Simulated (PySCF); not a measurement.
From one molecule to another.

First species: C7H8O2.
SMILES: `C#C[C@H]1CCC(=O)OC1`

Second species: C6H9ClO2.
SMILES: `C=C(CCl)OC(=O)CC`

Levels: wB97X-D/def2-SVPD for HOMO energy, LUMO energy, HOMO–LUMO gap and static isotropic polarisability; TDDFT wB97X-D/def2-SVPD for lowest singlet excitation. Geometries: PBE0-D3(BJ)/def2-SVP. Each structure is a single optimised conformer of the isolated species, non-relativistic unless stated. Electronic properties by PySCF.

Dipoles, sizes and rotational constants follow the conformer. The torsions of the flexible species, by atom-mapped SMILES:
- `[CH2:1]=[C:2]([CH2:3][Cl:4])[O:5][C:6](=[O:7])[CH2:8][CH3:9]`: C1–C2–C3–Cl4 -115°, C1–C2–O5–C6 13°, C2–O5–C6–O7 -4°, O5–C6–C8–C9 -178°

The conformers of `C#C[C@H]1CCC(=O)OC1` aren't listed.

Values for the first species:

- HOMO energy: -9.88 eV
- LUMO energy: 1.61 eV
- HOMO–LUMO gap: 11.49 eV
- Lowest singlet excitation: 5.69 eV
- Static isotropic polarisability: 84.9 au

(1) Estimate the same properties for the second species, and the change in each.

## Answers

(1) 
```json
{"property": "HOMO energy", "first": "-9.88 eV", "second": "-9.45 eV", "second less first": "+0.43 eV"}
{"property": "LUMO energy", "first": "1.61 eV", "second": "1.01 eV", "second less first": "-0.60 eV"}
{"property": "HOMO–LUMO gap", "first": "11.49 eV", "second": "10.46 eV", "second less first": "-1.03 eV"}
{"property": "lowest singlet excitation", "first": "5.69 eV", "second": "5.72 eV", "second less first": "+0.03 eV"}
{"property": "static isotropic polarisability", "first": "84.9 au", "second": "94.2 au", "second less first": "+9.3 au"}
```

On the first: The principal polarisabilities are 63.7, 75.0 and 116.0 au; their mean is the isotropic value. The polarisability is 12.59 Å³ as a volume (1 au = 0.148185 Å³), or 1.29 au for each of the 66 electrons.

On the second: In wavenumbers S1 is 46100 cm⁻¹ (1 eV = 8065.54 cm⁻¹). S1 lies 4.74 eV below the HOMO–LUMO gap; its leading configuration is HOMO−1→LUMO, weight 0.56, beside HOMO−1→LUMO+1, weight 0.30.

Timing: of two timed runs behind this (TDDFT wB97X-D/def2-SVPD; inputs of 17 to 18 atoms), the shorter needed 67 s of wall time and the longer 6.8 min, on one thread of AMD EPYC 7R43 (where recorded). Some hosts were shared with other jobs.
